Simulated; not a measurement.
Reactions of C$_{2}$H$_{4}$ClFOSi, SMILES `O=CC(F)[SiH2]Cl`.

Program: an electronic-structure code. Geometries: PBE0-D4/def2-TZVP. ΔE: electronic, gas phase. CCSD(T)/CBS adds triple-zeta CCSD(T) − MP2 to the extrapolated MP2 energy (def2 sets, frozen cores). This one scheme is used for every species, atoms too. DFT in def2-TZVPP. Open shells (•) are unrestricted, without spin–orbit coupling. Spin–orbit coupling would lower the free atoms: a little for C, Cl, F, O, Si. Elements past krypton have def2 core potentials. For Ge, I, Te outer-core shells are correlated without core-valence functions, so the limit isn't a true one: a few kJ/mol of doubt a bond, and 10 to 20 or more in all where bonds break to atoms. Scalar relativity is left out up to krypton. One conformer a species, not always the lowest.

| reaction | MP2/CBS(def2) (kcal/mol) | r2SCAN-D4 (kcal/mol) |
| --- | --- | --- |
| `O=CC(F)[SiH2]Cl` + `OCS[SiH3]` → `[SiH3]SC[SiH2]Cl` + `O=CC(O)F` | -14.3 | -12.4 |
| `O=CC(F)[SiH2]Cl` + H₂Te → `O=CC(F)[TeH]` + `[SiH3]Cl` | 3.1 | 4.9 |
| `O=CC(F)[SiH2]Cl` + `F[SiH2]CS` → `F[SiH2]C[SiH2]Cl` + `O=CC(F)S` | -8.9 | -8.3 |
| `O=CC(F)[SiH2]Cl` + HI → `FC(I)[SiH2]Cl` + `C=O` | 6.6 | 10.9 |
| `O=CC(F)[SiH2]Cl` + BH₃ → `BC(C=O)[SiH2]Cl` + H–F | -38.2 | -32.7 |
| `O=CC(F)[SiH2]Cl` → 2 C• + Cl• + F• + 4 H• + O• + Si• | 928.1 | 907.6 |
| `O=CC(F)[SiH2]Cl` → `FC1(CCl)O[SiH2]1` | 26.6 | 26.6 |
| `O=CC(F)[SiH2]Cl` + H₂S → `O=CC(F)S` + `[SiH3]Cl` | 8.4 | 8.8 |
| `O=CC(F)[SiH2]Cl` + `S[S][GeH3]` → `Cl[SiH2][S][GeH3]` + `O=CC(F)S` | -18.8 | -16.5 |
| `O=CC(F)[SiH2]Cl` + `FBBF` → `FB[SiH2]Cl` + `O=CC(F)BF` | -4.3 | -6.6 |

Question: Give the CCSD(T)/CBS values in the same order. (An estimate is asked.)

Answer: Computed: -13.6, 4.6, -8.3, 8.0, -34.7, 902.4, 27.8, 8.6, -17.4, -4.9 kcal/mol.

Largest T1 diagnostic: 0.015, for `C=O`.

Wall-clock times of runs on species here (2 to 12 atoms): PBE0-D4/def2-TZVPP single point (23 runs), 0.15 to 11 s each; r2SCAN-D4/def2-TZVPP single point (23 runs), 0.45 to 14 s each; PBE0-D4/def2-TZVP relaxation (23 runs), 0.6 s to 2.2 min each; PBE0-D4/def2-TZVP vibrational analysis (19 runs), 1.2 s to 3.4 min each; CCSD(T)/def2-TZVPP single point (23 runs), 0.25 s to 6.5 min each. They ran on 2 to 4 threads of various AMD EPYC, Arm Neoverse and Intel Xeon processors (where recorded). Some hosts were shared with other jobs. The program was a development build.
